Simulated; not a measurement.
`CCB(C)O` → `BCC(C)O`  (isomerisation)

Gas-phase electronic energies from the program, PBE0-D4/def2-TZVP geometries. CCSD(T)/CBS is the MP2 limit (def2-TZVPP, def2-QZVPP) plus CCSD(T) − MP2 in def2-TZVPP, frozen cores. DFT in def2-TZVPP. B3LYP here is the variant with VWN-RPA as its local correlation; programs differ in this. Each species was taken in one conformer, which may not be the lowest.

| level | ΔE (kJ/mol) | difference from CCSD(T)/CBS |
| --- | --- | --- |
| PBE-D4 | 266.0 | 4.1 |
| r2SCAN-D4 | 269.3 | 7.4 |
| PBE0-D4 | 265.6 | 3.7 |
| B3LYP-D4 | 263.6 | 1.7 |
| ωB97X-V | 256.5 | -5.4 |
| ωB97M-V | 263.8 | 1.9 |
| B2PLYP | 265.2 | 3.3 |
| PBE | 266.7 | 4.8 |
| r2SCAN | 269.5 | 7.6 |
| PBE0 | 266.1 | 4.2 |
| B3LYP | 264.8 | 2.9 |
| HF/def2-TZVPP | 250.8 | -11.1 |
| MP2/def2-TZVPP | 266.8 | 4.9 |
| SCS-MP2/def2-TZVPP | 259.1 | -2.8 |
| CCSD/def2-TZVPP | 260.8 | -1.1 |
| CCSD(T)/def2-TZVPP | 261.8 | -0.1 |
| HF/def2-QZVPP | 250.7 | -11.2 |
| MP2/def2-QZVPP | 266.8 | 4.9 |
| SCS-MP2/def2-QZVPP | 259.6 | -2.3 |
| HF/CBS(def2) | 250.7 | -11.2 |
| MP2/CBS(def2) | 266.9 | 5.0 |
| CCSD/CBS(def2) | 260.9 | -1.0 |
| CCSD(T)/CBS | 261.9 | 0 |

Largest T1 diagnostic among the species: 0.011.

In def2-TZVPP, CCSD(T) changes the Hartree–Fock value by +11.0 kJ/mol (the triples alone add +1.1 kJ/mol) and MP2 changes it by +16.0 kJ/mol.

CCSD(T)/CBS has its own doubt, a few kJ/mol and more with outer-core shells, so smaller differences from it don't rank the levels.

Wall times of runs on species here (14 atoms): PBE-D4/def2-TZVPP single point (2 runs), 2.3 to 2.7 s each; B3LYP-D4/def2-TZVPP single point (2 runs), 4.7 to 4.9 s each; MP2/def2-QZVPP single point (2 runs), 24 to 31 s each; CCSD(T)/def2-TZVPP single point (2 runs), 2.8 to 4.1 min each. They ran on 4 threads of AMD EPYC 7B13 or Arm Neoverse V2. The hosts were shared with other jobs. The program was a development build.
